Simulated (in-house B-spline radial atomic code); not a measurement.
How G0W0 and RPA depend on the start: the curium ion Cm³⁺

Configuration [Rn] 5f7, highest spin. Computed with an all-electron radial atomic-structure program (B-spline basis): all electrons, scalar-relativistic (spin-free one-electron X2C), finite nucleus, each spin shell either full or empty, empty states to l = 9 with an (l + 1/2)⁻⁴ tail; G0W0 by contour deformation at full frequency.

Without the two-electron picture change, the correlation of inner shells comes somewhat too large for so heavy an element.

```csv
start,mean-field 5f up (eV),G0W0 (eV),QP weight,RPA correlation (Eh)
Hartree-Fock,-40.10,-39.95,0.952,-8.2231
LDA VWN5,-32.25,?,?,?
PBE,-32.10,-39.37,0.899,-8.7509
PBE0,-34.33,-39.52,0.922,-8.6058
r2SCAN,-32.39,?,?,?
HSE06,-33.91,-39.52,0.918,-8.6169
B3LYP (VWN-RPA),-33.77,-39.60,0.916,-8.6358
SCAN,-32.13,-39.60,0.904,-8.682
TPSS,-32.05,-39.43,0.900,-8.7302
BHandHLYP,-36.30,-39.74,0.935,-8.4717
CAM-B3LYP,-35.62,-39.82,0.931,-8.5789
LC-wPBE,-36.96,-39.83,0.939,-8.5868
wB97X,-36.70,-39.72,0.939,-8.5529
PBEsol,-32.11,-39.38,0.900,-8.7532
BLYP,-31.80,-39.47,0.894,-8.7527
r2SCAN0,-34.57,-39.56,0.927,-8.5408
LDA exchange-only,-30.82,-39.68,0.887,-8.7567
```

(1) What G0W0 level, weight and RPA correlation energy follow from the r2SCAN start?

(2) What G0W0 level, weight and RPA correlation energy follow from the LDA VWN5 start?

(3) How much of the dependence on the start does G0W0 remove?

Answers

(1) G0W0 level -39.43 eV, weight 0.909, RPA correlation -8.6553 hartree.

(2) G0W0 level -39.43 eV, weight 0.900, RPA correlation -8.7569 hartree.

(3) The mean-field levels span 9.28 eV and the G0W0 levels 0.578 eV. Against 37.7 ± 0.4 eV (NIST, semi-empirical) the G0W0 removal energies are off by +1.67 to +2.25 eV, with spin-orbit coupling, Breit and QED terms left out.

Run times: 14 timed runs behind this took 14 to 20 s of wall time each (median 18 s), on one thread (processor not recorded).
